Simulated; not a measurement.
Results at the PBE0-D4/def2-TZVP geometry: LUMO energy (ωB97M-V/def2-TZVPP) 2.01 eV; HOMO–LUMO gap (PBE/def2-TZVPP) 6.55 eV; LUMO energy (PBE/def2-TZVPP) -0.34 eV.

Each molecule was computed in one conformer, which needn't be the lowest.

(1) Which molecule gave them?
A. `ClC[SiH2][SnH3]`
B. `O=CCOCF`
C. `C[SiH2]C(F)F`
D. `C[Si](C)(F)F`

## Answers

(1) C. The others give `O=CCOCF`: 1.30, 3.89, -2.25; `C[Si](C)(F)F`: 2.34, 7.71, 0.17; `ClC[SiH2][SnH3]`: 1.26, 5.66, -1.20.

Wall-clock times of runs on species here: PBE0-D4/def2-TZVP vibrational analysis (2 runs), 2 to 4.1 min each. They ran on 4 threads of Arm Neoverse V2 (where recorded). Some shared hosts; development build.
